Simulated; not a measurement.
Two isomers of CH7BOSi2: A = `[SiH3]B1C[SiH2]O1`, B = `B1C[SiH2][SiH2]O1`.

Computed with an electronic-structure code on PBE0-D4/def2-TZVP structures; ΔE is electronic, products minus reactants. CCSD(T)/CBS adds triple-zeta CCSD(T) − MP2 to the extrapolated MP2 energy (def2 sets, frozen cores). Functionals use def2-TZVPP.

Task: Which is lower in electronic energy at CCSD(T)/CBS, and by how much? (Estimate.)

Result: The calculation gave: B, by 18.3 kcal/mol.

Task: Give E(B) − E(A) in kcal/mol with r2SCAN-D4, CCSD(T)/def2-TZVPP, PBE-D4, ωB97M-V, HF/def2-TZVPP, MP2/def2-TZVPP, B2PLYP. (Best estimate.)

Result: the program gave: r2SCAN-D4 -18.5, CCSD(T)/def2-TZVPP -17.8, PBE-D4 -18.0, ωB97M-V -17.9, HF/def2-TZVPP -18.7, MP2/def2-TZVPP -17.8, B2PLYP -17.9. None reverses the order clearly.

Largest T1 diagnostic: 0.014.

In def2-TZVPP, CCSD(T) changes the Hartree–Fock value by +0.9 kcal/mol (the triples alone add +0.1 kcal/mol) and MP2 changes it by +0.9 kcal/mol. From PBE to PBE0 (25 % exact exchange), in def2-TZVPP and without D4, E(B) − E(A) moves by −0.9 kcal/mol.

Wall-clock times of runs on species here (12 atoms): PBE-D4/def2-TZVPP single point (2 runs), 2.6 to 3.1 s each; CCSD(T)/def2-TZVPP single point (2 runs), 2.5 to 3 min each. They ran on 4 threads of Arm Neoverse V1 or Arm Neoverse V2. The hosts were shared, so the times are rough. The program was a development build.
